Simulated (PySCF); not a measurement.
## Computed properties of C4H7NO, SMILES C=C/N=C/CO

C4H7NO, SMILES C=C/N=C/CO. Geometry optimised at ωB97X-D3(BJ)/def2-SVP. The structure was generated by enumeration; whether it is a known compound was not checked. One conformer was computed; it need not be the lowest. All values are computed for the isolated molecule unless a solvent is named; none is compared with measurement here.

**Structure.** All 33 harmonic modes at ωB97X-D3(BJ)/def2-SVP (PySCF) are real, so it is a minimum. With heavy atoms numbered as in [CH2:1]=[CH:2]/[N:3]=[CH:4]/[CH2:5][OH:6], the shortest bond between them is N3–C4 at 1.271 Å and the longest C4–C5 at 1.506 Å.

**Vibrations.** The strongest infrared lines (harmonic, unscaled, degenerate partners summed) lie at 366 cm⁻¹ (125 km/mol, H 87 %), 1138 cm⁻¹ (84 km/mol, C 38 %, H 31 %, O 31 %), 1804 cm⁻¹ (58 km/mol, C 56 %, N 40 %). The softest mode is at 56 cm⁻¹ and the zero-point energy is 67.6 kcal/mol.

**Electronic structure.** HF/def2-TZVP (PySCF) places the frontier levels at -9.34 and 2.67 eV, a gap of 12.01 eV, and gives a dipole moment of 0.99 D and a mean polarisability of 64.4 bohr³. PBE/def2-TZVP (PySCF) at the same geometry gives -6.11 and -2.22 eV, so its gap is 8.12 eV narrower. An orbital gap is neither the optical nor the fundamental gap.

**Excitations.** TDA-ωB97X/def2-SVPD (PySCF) has S1 at 4.80 eV (259 nm, f = 0.001, dark); the most intense of the 10 singlets computed lies at 6.35 eV (f = 0.83). T1 (TDA) is at 3.51 eV, 1.29 eV under S1. TDA-PBE/def2-SVPD (PySCF) puts S1 at 4.05 eV. No vertical singlet excitation falls in the visible range (under 3.1 eV).

**NMR.** GIAO shifts at KT2/pcSseg-1 (PySCF) (non-relativistic, atoms alike by connectivity averaged): ¹³C from 73.4 to 162.2 ppm against TMS; ¹H from 0.3 to 7.8 ppm against TMS.

**Solvation.** SMD-ωB97X/6-31G* (PySCF) gives -7.5 kcal/mol in water, -7.1 kcal/mol in dichloromethane, -5.9 kcal/mol in tetrahydrofuran (1 M in both phases, gas-phase geometry); of these solvents water holds the molecule best.
